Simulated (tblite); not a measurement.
Species: C8H13Al.
SMILES with atom numbers: `[CH:1]#[C:2]/[C:3]([CH3:4])=[C:5](\[CH3:6])[C@@H:7]([CH3:8])[AlH2:9]` (hydrogens: H10 on C1; H11, H12, H13 on C4; H14, H15, H16 on C6; H17 on C7; H18, H19, H20 on C8; H21, H22 on Al9)

Computed with GFN2-xTB (tblite), gas phase: L-BFGS steps from a force-field or distance-geometry start until the largest atomic force falls under 0.01 eV/Å.

Step 13: E = -672.6951 eV
```
atom  x, y, z in Å  |  force x, y, z in eV/Å
C1      3.5413   -0.8547    0.3426   -0.014   0.033  -0.004
C2      2.5056   -0.2756    0.1513    0.026  -0.025  -0.005
C3      1.2934    0.4030   -0.1058   -0.035  -0.027  -0.010
C4      1.4205    1.8292   -0.5709    0.076   0.032   0.006
C5      0.1178   -0.2316    0.0476   -0.039   0.075   0.045
C6      0.0731   -1.6585    0.5177   -0.030   0.006  -0.003
C7     -1.2046    0.4384   -0.1889   -0.049   0.059   0.092
C8     -1.9701   -0.2160   -1.3571    0.011   0.009   0.037
Al9    -2.1750    0.3553    1.5853    0.050   0.009  -0.067
H10     4.4498   -1.3492    0.5132    0.020  -0.013   0.013
H11     2.4693    2.0905   -0.6645    0.103   0.042  -0.016
H12     0.9611    2.5141    0.1415   -0.007   0.002  -0.004
H13     0.9475    1.9635   -1.5432   -0.011   0.018   0.002
H14     0.5900   -1.7608    1.4738    0.038  -0.018  -0.035
H15     0.5629   -2.3185   -0.1971   -0.007  -0.042   0.019
H16    -0.9617   -1.9841    0.6507   -0.036   0.018   0.023
H17    -1.0139    1.4853   -0.4709   -0.030  -0.028  -0.011
H18    -2.2686   -1.2362   -1.1182   -0.009   0.006  -0.031
H19    -1.3447   -0.2365   -2.2499   -0.027  -0.058  -0.024
H20    -2.8698    0.3584   -1.5774   -0.017  -0.029  -0.007
H21    -3.1506   -0.7822    1.9815    0.003  -0.005   0.000
H22    -1.9838    1.4857    2.6378   -0.015  -0.063  -0.016
```

Step 14: E = -672.6967 eV
```
atom  x, y, z in Å  |  force x, y, z in eV/Å
C1      3.5407   -0.8538    0.3433    0.049   0.000   0.005
C2      2.5071   -0.2722    0.1522   -0.046  -0.017  -0.022
C3      1.2934    0.4039   -0.1066    0.003   0.022  -0.016
C4      1.4237    1.8307   -0.5707    0.065   0.043  -0.011
C5      0.1181   -0.2302    0.0451   -0.027   0.026   0.074
C6      0.0718   -1.6565    0.5161   -0.025  -0.021   0.010
C7     -1.2048    0.4380   -0.1875   -0.042   0.031   0.027
C8     -1.9695   -0.2172   -1.3559   -0.016  -0.007  -0.001
Al9    -2.1746    0.3522    1.5845    0.020  -0.002  -0.030
H10     4.4493   -1.3490    0.5126    0.012  -0.005   0.014
H11     2.4734    2.0896   -0.6641    0.092   0.038  -0.014
H12     0.9656    2.5183    0.1402   -0.005  -0.011   0.004
H13     0.9513    1.9687   -1.5434   -0.004   0.005   0.011
H14     0.5897   -1.7597    1.4716    0.043  -0.012  -0.031
H15     0.5570   -2.3229   -0.1964   -0.008  -0.018   0.012
H16    -0.9638   -1.9778    0.6526   -0.045   0.012   0.023
H17    -1.0128    1.4816   -0.4737   -0.033   0.035  -0.011
H18    -2.2699   -1.2374   -1.1182   -0.004   0.009  -0.020
H19    -1.3465   -0.2404   -2.2516   -0.030  -0.045   0.013
H20    -2.8699    0.3567   -1.5770   -0.008  -0.029  -0.003
H21    -3.1531   -0.7832    1.9861    0.018   0.002  -0.018
H22    -1.9866    1.4797    2.6396   -0.007  -0.054  -0.018
```

Step 15: E = -672.6980 eV
```
atom  x, y, z in Å  |  force x, y, z in eV/Å
C1      3.5408   -0.8529    0.3438    0.075  -0.016   0.009
C2      2.5078   -0.2706    0.1524   -0.080  -0.017  -0.031
C3      1.2934    0.4048   -0.1074    0.031   0.050  -0.012
C4      1.4272    1.8325   -0.5708    0.045   0.036  -0.018
C5      0.1177   -0.2283    0.0451   -0.008  -0.009   0.075
C6      0.0704   -1.6553    0.5152   -0.017  -0.026   0.019
C7     -1.2059    0.4386   -0.1858   -0.021   0.004  -0.040
C8     -1.9693   -0.2179   -1.3548   -0.034  -0.018  -0.025
Al9    -2.1742    0.3504    1.5831   -0.012  -0.017   0.010
H10     4.4494   -1.3490    0.5126    0.001   0.004   0.014
H11     2.4781    2.0900   -0.6642    0.060   0.029  -0.010
H12     0.9685    2.5208    0.1394    0.007  -0.017   0.007
H13     0.9537    1.9722   -1.5432    0.010  -0.002   0.018
H14     0.5903   -1.7594    1.4695    0.040  -0.009  -0.023
H15     0.5529   -2.3262   -0.1956   -0.017   0.007   0.005
H16    -0.9660   -1.9735    0.6544   -0.041   0.009   0.024
H17    -1.0129    1.4798   -0.4757   -0.034   0.076  -0.009
H18    -2.2709   -1.2381   -1.1186   -0.002   0.002  -0.004
H19    -1.3484   -0.2441   -2.2526   -0.024  -0.028   0.037
H20    -2.8702    0.3550   -1.5769   -0.006  -0.023  -0.001
H21    -3.1542   -0.7838    1.9888    0.027   0.006  -0.031
H22    -1.9885    1.4745    2.6404    0.000  -0.041  -0.014
```

Step 16: E = -672.6992 eV
```
atom  x, y, z in Å  |  force x, y, z in eV/Å
C1      3.5415   -0.8518    0.3442    0.062  -0.013   0.006
C2      2.5080   -0.2701    0.1520   -0.075  -0.026  -0.031
C3      1.2935    0.4061   -0.1083    0.043   0.051  -0.001
C4      1.4316    1.8348   -0.5711    0.021   0.013  -0.015
C5      0.1172   -0.2264    0.0466    0.011  -0.021   0.049
C6      0.0687   -1.6548    0.5149   -0.009  -0.011   0.023
C7     -1.2074    0.4396   -0.1848    0.008  -0.010  -0.087
C8     -1.9698   -0.2189   -1.3541   -0.038  -0.022  -0.033
Al9    -2.1745    0.3489    1.5814   -0.031  -0.030   0.038
H10     4.4498   -1.3492    0.5131   -0.011   0.013   0.012
H11     2.4838    2.0911   -0.6645    0.018   0.018  -0.005
H12     0.9711    2.5228    0.1388    0.025  -0.019   0.008
H13     0.9560    1.9754   -1.5428    0.027  -0.003   0.019
H14     0.5919   -1.7595    1.4671    0.032  -0.010  -0.010
H15     0.5489   -2.3292   -0.1948   -0.030   0.031  -0.003
H16    -0.9689   -1.9696    0.6566   -0.024   0.007   0.026
H17    -1.0141    1.4795   -0.4775   -0.034   0.089  -0.005
H18    -2.2719   -1.2387   -1.1192   -0.005  -0.011   0.016
H19    -1.3505   -0.2480   -2.2529   -0.011  -0.012   0.043
H20    -2.8709    0.3531   -1.5768   -0.011  -0.013  -0.003
H21    -3.1544   -0.7844    1.9905    0.029   0.004  -0.040
H22    -1.9901    1.4688    2.6410    0.005  -0.024  -0.006
```

Task: Estimate the geometry and energy of step 17. (The exact step hangs on the optimiser's Hessian estimate; all steps are aligned on step 16, rigid shifts and turns removed.)

Result: E = -672.7004 eV, largest force 0.097 eV/Å
```
atom  x, y, z in Å  |  force x, y, z in eV/Å
C1      3.5425   -0.8504    0.3445    0.021   0.005  -0.002
C2      2.5078   -0.2704    0.1512   -0.038  -0.038  -0.023
C3      1.2941    0.4081   -0.1091    0.035   0.027   0.014
C4      1.4363    1.8375   -0.5716    0.000  -0.015  -0.003
C5      0.1172   -0.2244    0.0486    0.019  -0.011   0.005
C6      0.0667   -1.6545    0.5150   -0.001   0.016   0.022
C7     -1.2087    0.4404   -0.1854    0.028  -0.009  -0.092
C8     -1.9709   -0.2204   -1.3539   -0.029  -0.019  -0.024
Al9    -2.1756    0.3470    1.5801   -0.026  -0.035   0.039
H10     4.4502   -1.3493    0.5137   -0.017   0.017   0.010
H11     2.4898    2.0925   -0.6650   -0.021   0.008   0.000
H12     0.9744    2.5245    0.1384    0.040  -0.015   0.008
H13     0.9589    1.9786   -1.5423    0.039  -0.002   0.012
H14     0.5940   -1.7597    1.4647    0.022  -0.015   0.005
H15     0.5443   -2.3318   -0.1942   -0.042   0.050  -0.012
H16    -0.9723   -1.9656    0.6593    0.000   0.007   0.029
H17    -1.0161    1.4807   -0.4795   -0.034   0.071  -0.002
H18    -2.2731   -1.2398   -1.1193   -0.010  -0.024   0.033
H19    -1.3526   -0.2522   -2.2526    0.005  -0.001   0.027
H20    -2.8718    0.3509   -1.5768   -0.020  -0.004  -0.007
H21    -3.1541   -0.7852    1.9916    0.021  -0.007  -0.044
H22    -1.9914    1.4626    2.6416    0.009  -0.006   0.005
```

The energy changes by -0.0011 eV. The first-order estimate −F·Δx gives -0.0016 eV and the mean of the old and new forces, exact on a quadratic surface, -0.0012 eV. The step makes an angle of 67° with the force vector and moves no atom by more than 0.006 Å.

What follows is the cost of the whole relaxation. Hardware: one thread, Arm Neoverse V1 (aarch64), shared host with 32 logical CPUs at a one-minute load of 8.5. Cost: 2.5 s of wall time.
